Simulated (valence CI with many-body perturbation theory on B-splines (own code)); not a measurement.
Values are calculated unless marked as measured or tabulated.
**Sensitivity of CI+MBPT for Ac LVIII**

Level of theory: configuration interaction combined with many-body perturbation theory (CI+MBPT): four valence electrons over a frozen Dirac-Fock core [Ar] 3d10, a basis of 6 s, 6 p, 5 d, 3 f, 1 g functions for each j, with the one-electron correlation potential Σ1, the two-electron term Σ2, the three-electron term Σ3, Breit, model QED; selected CI, second order for the rest, scaled by the run's own slope (own B-spline code, finite nucleus).

No measured spectrum was set against this ion. As an estimate, large intervals hold to a few tenths of a per cent, small ones and those within an open d or f shell to about a per cent.

The reference run has the lowest level (4s^2 4p1/2^2) J=0 and an ionisation energy of 3813.18 eV. Its largest variational space holds 9498 state functions.

Levels are named by their leading jj configuration (3d3/2^4 stands for four electrons in 3d with j = 3/2), which in mixed levels can hold well under half, so a name can repeat and another be missing.

Changed runs:
A. size limit of the variational space 10000 → 1500
B. highest l in the core sums 6 → 5
C. scale of Σ1 1 → 0; scale of Σ2 1 → 0; three-electron term on → off
D. factor on the speed of light 1 → 0.9 (bad on purpose)

Excitation energies of the reference run in cm⁻¹, and shifts in cm⁻¹:

```csv
Level,Reference,A,B,C,D
(4s^2 4p1/2 4p3/2) J=1,2050110,-2.8,+34,-6218,+727434
(4s^2 4p1/2 4p3/2) J=2,2094780,-8.6,+34,-5588,+726657
(4s 4p1/2^2 4p3/2) J=2,3160440,-8.1,+77,-5290,+792947
(4s 4p1/2^2 4p3/2) J=1,3313050,-8.1,+70,+170,+790787
(4s^2 4p1/2 4d3/2) J=2,3719100,-7.9,-88,-2041,+752611
(4s^2 4p1/2 4d3/2) J=1,3919840,-11,-82,+7916,+758566
(4s^2 4p3/2^2) J=2,4179490,-5.0,+68,-11466,+1455006
(4s^2 4p1/2 4d5/2) J=2,4254110,-11,-79,+1998,+864458
(4s^2 4p1/2 4d5/2) J=3,4264290,-7.5,-82,+707,+865321
(4s^2 4p3/2^2) J=0,4276130,0,+67,-10065,+1455829
(4s 4p1/2^2 4d3/2) J=1,4842200,-3.8,-44,-358,+819099
(4s 4p1/2^2 4d3/2) J=2,4883500,-9.0,-45,+110,+821140
Ionisation energy (eV),3813.18,0,+0.015,-2.39,+105.43
```

Run times: 5 timed runs behind this needed 21 to 25 s of wall time each (median 24 s), on one thread of Arm Neoverse V2. The hosts were shared, so the times are rough.
